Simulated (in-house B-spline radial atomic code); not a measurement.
## Solving the quasi-particle equation for 6s of At5+

Configuration [Xe] 4f14 5d10 6s2, start PBE0; correlation leaves out the 12 deepest shells. Computed with an all-electron radial atomic-structure program (B-spline basis): all electrons, scalar-relativistic (spin-free one-electron X2C), finite nucleus, each spin shell either full or empty, empty states to l = 9 with an (l + 1/2)⁻⁴ tail; G0W0 by contour deformation at full frequency.

At the mean-field level ε = -69.92 eV the matrix elements are Σx = -22.544 eV, v_xc = -20.256 eV and Σc(ε) = -2.478 eV, and the slope of the correlation self-energy is dΣc/dω = -0.0334. The quasi-particle energy solves E = ε + Σx − v_xc + Σc(E).

**Question.** What does the linearised equation give?

**Answer.** Z = 1/(1 − dΣc/dω) = 1/1.0334 = 0.9677. The first-order shift is Σx − v_xc + Σc(ε) = -22.544 − (-20.256) + (-2.478) = -4.766 eV, so E ≈ ε + Z × shift = -69.92 + 0.9677 × (-4.766) = -74.532 eV.

**Question.** How does that compare with the full solution and with static screening?

**Answer.** Solving the equation at full frequency dependence gives E = -74.538 eV, where Σc = -2.329 eV and the weight is 0.970; the linearised value is off by 6 meV. Leaving Z out would give -74.686 eV. Static COHSEX puts -4.381 eV in place of Σc and gives -76.589 eV, 2.05 eV deeper.

Cost: the run behind this needed 2.2 s (wall time) on one thread of Intel Xeon Gold 6455B (Sapphire Rapids). The host was shared with other jobs.
